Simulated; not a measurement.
Reactions of ClFHO₂Ta, SMILES `[O]=[Ta]([OH])([F])[Cl]`.

Program: an electronic-structure code. Geometries: PBE0-D4/def2-TZVP. ΔE: electronic, gas phase. CCSD(T)/CBS is the MP2 limit (def2-TZVPP, def2-QZVPP) plus CCSD(T) − MP2 in def2-TZVPP, frozen cores. This one scheme is used for every species. DFT in def2-TZVPP. B3LYP here is the variant with VWN-RPA as its local correlation; programs differ in this. Elements past krypton have def2 core potentials. For Ge, Se, Ta, W outer-core shells are correlated without core-valence functions, which leaves a few kJ/mol of doubt a bond. Scalar relativity is left out up to krypton. One conformer a species, not always the lowest.

| reaction | ωB97M-V (kJ/mol) | ωB97X-V (kJ/mol) | B2PLYP (kJ/mol) | B3LYP-D4 (kJ/mol) | CCSD(T)/CBS(def2) (kJ/mol) |
| --- | --- | --- | --- | --- | --- |
| `[O]=[Ta]([OH])([F])[Cl]` + `COB(N)F` → `[NH2][Ta](=[O])([OH])[F]` + `COB(F)Cl` | 70 | 69 | 73 | 70 | 69 |
| `[O]=[Ta]([OH])([F])[Cl]` + `[F][Al]([F])[SeH]` → `[O]=[Ta]([OH])([F])[F]` + `[F][Al]([Cl])[SeH]` | -9 | -11 | -2 | -6 | 0 |
| `[O]=[Ta]([OH])([F])[Cl]` + `C=C(O)SC` → `[O]=[Ta]([OH])([OH])[Cl]` + `C=C(F)SC` | 53 | 53 | 53 | 52 | 53 |
| `[O]=[Ta]([OH])([F])[Cl]` + `[CH3][GeH]([SH])[Cl]` → `[O]=[Ta]([OH])([Cl])[Cl]` + `[CH3][GeH]([F])[SH]` | 25 | 25 | 19 | 24 | 18 |
| `[O]=[Ta]([OH])([F])[Cl]` + `[O]=[W](=[O])([OH])[F]` → `[O]=[Ta]([OH])([OH])[F]` + `[O]=[W](=[O])([F])[Cl]` | -12 | -12 | -16 | -14 | -16 |

Largest T1 diagnostic: 0.023, for `[O]=[W](=[O])([OH])[F]`.

Wall-clock times of runs on species here (5 to 11 atoms): PBE0-D4/def2-TZVPP single point (16 runs), 0.8 to 11 s each on 2 to 4 threads; PBE0-D4/def2-TZVP vibrational analysis (14 runs), 14 s to 2.6 min each on 2 to 4 threads, plus one NVIDIA H100 GPU for 2 of the runs. They ran on various AMD EPYC, Arm Neoverse and Intel Xeon processors (where recorded). Some hosts and some GPUs were shared, and the program was a development build.
